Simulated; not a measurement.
Reaction (ligand exchange at the Si–C bond): `[SiH3]C#CC=S` + `N=C(O)F` → `O/C(F)=N/[SiH3]` + `C#CC=S`

Program: an electronic-structure code. Geometries: PBE0-D4/def2-TZVP. ΔE: electronic, gas phase. CCSD(T)/CBS adds triple-zeta CCSD(T) − MP2 to the extrapolated MP2 energy (def2 sets, frozen cores). DFT in def2-TZVPP. One conformer a species, not always the lowest.

`[SiH3]C#CC=S`:

Cartesian coordinates in Å:
```
Si -0.023 0.399 1.976
C 0.028 -0.002 0.197
C 0.045 -0.247 -0.993
C 0.079 -0.549 -2.365
S -0.680 0.305 -3.512
H 0.484 1.779 2.164
H -1.428 0.303 2.440
H 0.825 -0.560 2.724
H 0.670 -1.428 -2.630
```

`N=C(O)F`:

```xyz
6

N    -0.023   -0.050   -1.066
C    -0.009    0.184    0.161
O     0.078   -0.728    1.116
F    -0.077    1.380    0.727
H    -0.096    0.800   -1.613
H     0.126   -1.586    0.675
```

`O/C(F)=N/[SiH3]`:

Z-matrix (Å, degrees):
```
Si
N 1 1.727
H 1 1.484 2 107.8
H 1 1.487 2 113.6 3 -121.2
H 1 1.484 2 107.8 3 117.7
C 2 1.240 1 130.8 3 121.3
F 6 1.329 2 126.0 1 -0.0
O 6 1.325 2 126.6 1 180.0
H 8 0.965 6 106.5 2 0.0
```

`C#CC=S`:

Cartesian coordinates in Å:
```
C -0.030 0.715 1.388
C 0.019 0.153 0.323
C 0.106 -0.517 -0.912
S -1.033 -0.486 -2.060
H -0.090 1.219 2.324
H 1.027 -1.084 -1.063
```

Task: Is it downhill or uphill in electronic energy at CCSD(T)/CBS, and by how much? (Best estimate.)

Result: the program gave: Downhill: ΔE = -0.10 eV.

Task: What do these levels give: LDA (SPW92), revPBE-D4, BLYP-D4, B97M-V, BHLYP-D4, revPBE, PBE0, r2SCANh, CCSD(T)/def2-SVP, SCS-MP2/def2-TZVPP, HF/def2-QZVPP, MP2/def2-QZVPP? (Best estimate.)

Result: the program gave: LDA (SPW92) -0.08, revPBE-D4 -0.04, BLYP-D4 -0.09, B97M-V -0.08, BHLYP-D4 -0.14, revPBE -0.01, PBE0 -0.06, r2SCANh -0.08, CCSD(T)/def2-SVP -0.04, SCS-MP2/def2-TZVPP -0.10, HF/def2-QZVPP -0.16, MP2/def2-QZVPP -0.11 eV.

Largest T1 diagnostic among the species: 0.016.

In def2-TZVPP, CCSD(T) changes the Hartree–Fock value by +0.07 eV (the triples alone add +0.01 eV) and MP2 changes it by +0.06 eV. At CCSD(T), def2-SVP lies +0.05 eV from the extrapolated value and def2-TZVPP +0.02 eV. From BLYP to BHLYP (50 % exact exchange), in def2-TZVPP and without D4, ΔE moves by −0.06 eV.

Wall-clock times of runs on species here (6 to 9 atoms): BLYP-D4/def2-TZVPP single point (4 runs), 1 to 2.6 s each; revPBE-D4/def2-TZVPP single point (4 runs), 1.1 to 2.5 s each; BHLYP-D4/def2-TZVPP single point (4 runs), 1.4 to 4.2 s each; B97M-V/def2-TZVPP single point (4 runs), 4.3 to 12 s each; PBE0-D4/def2-TZVP relaxation (4 runs), 15 s to 2.5 min each; PBE0-D4/def2-TZVP vibrational analysis (4 runs), 36 s to 2.8 min each. They ran on 2 threads of AMD EPYC 7B13 or Arm Neoverse V2. The hosts were shared with other jobs. The program was a development build.
